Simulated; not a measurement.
The numbers below are computed, except where a source is named.
Polarisability of the neon ion Ne6+, [He] 2s2, at imaginary frequency. Code: a radial shooting solver on a logarithmic mesh with Libxc functionals. Model: scalar-relativistic Kohn-Sham, LDA (Slater exchange, Perdew-Wang correlation), spin-unpolarised, spherical densities, finite nucleus; Fermi nuclear charge, rms radius 3.0055 fm. Response by self-consistent Sternheimer equations with the Hartree and adiabatic LDA kernel, the relativistic mass of each level held fixed and spin-orbit coupling left out.

w (hartree)  alpha1(iw) (bohr^3)  alpha2(iw) (bohr^5)
0.00266                   0.4891              0.09681
0.0143                    0.4889              0.09681
0.0360                    0.4883              0.09680
0.0697                    0.4864              0.09679
0.118                     0.4814              0.09675
0.186                     0.4706              0.09666
0.280                     0.4491              0.09648
0.413                     0.4104              0.09610
0.605                     0.3484              0.09530
0.892                     0.2649              0.09359
1.35                      0.1757              0.08979
2.12                      0.1024              0.08114
3.59                     0.05356              0.06235
6.94                     0.02309              0.03178
17.5                    0.005999             0.007011

Static values: alpha1 = 0.4891 bohr^3 (0.07247 angstrom^3; uncoupled 0.9115), alpha2 = 0.09681 bohr^5, alpha3 = 0.07736 bohr^7. C6 = 0.1839, C8 = 0.3217, triple-dipole C9 = 0.06417 atomic units. One-pole (London) frequency 4 C6 / (3 alpha1^2) = 1.025 hartree, against 7.046 for minus the highest occupied eigenvalue.

Time and hardware: the run behind this took 0.12 s on one thread (processor not recorded).
